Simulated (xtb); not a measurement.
The xtb input:
```
$ xtb mol.xyz --gfn 1 --chrg 1 --uhf 1 --etemp 3000 --json

# file mol.xyz
3

S     -0.00000000    -0.00000000    -1.55963386
C      0.00000000     0.00000000     0.00000000
S      0.00000000     0.00000000     1.55963386
```

Task: What does this run give for the partial charges in atom order, total energy (a free energy at this electronic temperature)?

Result: 
| Quantity | Value |
|---|---|
| partial charges in atom order | S1 0.29, C2 0.42, S3 0.29 |
| total energy (a free energy at this electronic temperature) | -8.871942 Ha |
